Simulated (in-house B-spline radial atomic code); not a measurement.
Orbital energies and mean radii along the 82-electron series, configuration [Xe] 4f14 5d10 5f2 6s2. The effective charge is n√(-2ε), a non-relativistic measure. Computed with a B-spline radial code for spherical atoms: Dirac-Hartree-Fock, average of the configuration, finite nuclei.

For ions that NIST doesn't list, the configuration is carried over from the isoelectronic series.

```tsv
ion	Z	energy of 5p1/2 (Eh)	mean radius of 5p1/2 (bohr)	energy of 5d5/2 (Eh)	mean radius of 5d5/2 (bohr)	energy of 6s1/2 (Eh)	mean radius of 6s1/2 (bohr)	effective charge of 5p1/2
Rg29+	111	-52.506	0.46027	-36.74	0.56712	-28.839	0.80134	51.238
Cn30+	112	-55.162	0.45136	-38.632	0.55715	-30.444	0.78395	52.517
Fl32+	114	?	?	?	?	?	?	?
Mc33+	115	-63.603	0.42594	-44.556	0.52933	-35.537	0.7354	56.393
Lv34+	116	-66.582	0.41787	-46.614	0.5207	-37.331	0.72031	57.698
Ts35+	117	?	?	?	?	?	?	?
Og36+	118	-72.803	0.40226	-50.852	0.50429	-41.068	0.69155	60.334
```

(1) Fill in the row of Fl32+.

(2) Fill in the row of Ts35+.

(3) How does the screening of 5p1/2 change?

## Answers

(1) energy of 5p1/2 (Eh): -60.708; mean radius of 5p1/2 (bohr): 0.4342; energy of 5d5/2 (Eh): -42.54; mean radius of 5d5/2 (bohr): 0.53827; energy of 6s1/2 (Eh): -33.792; mean radius of 6s1/2 (bohr): 0.75103; effective charge of 5p1/2: 55.094.

(2) energy of 5p1/2 (Eh): -69.648; mean radius of 5p1/2 (bohr): 0.40998; energy of 5d5/2 (Eh): -48.712; mean radius of 5d5/2 (bohr): 0.51236; energy of 6s1/2 (Eh): -39.174; mean radius of 6s1/2 (bohr): 0.7057; effective charge of 5p1/2: 59.012.

(3) Z less the effective charge goes from 59.76 at Z = 111 to 57.67 at Z = 118.

Run times: 7 timed runs behind this needed 0.87 to 1.5 s of wall time each (median 1.4 s), on one thread (processor not recorded).
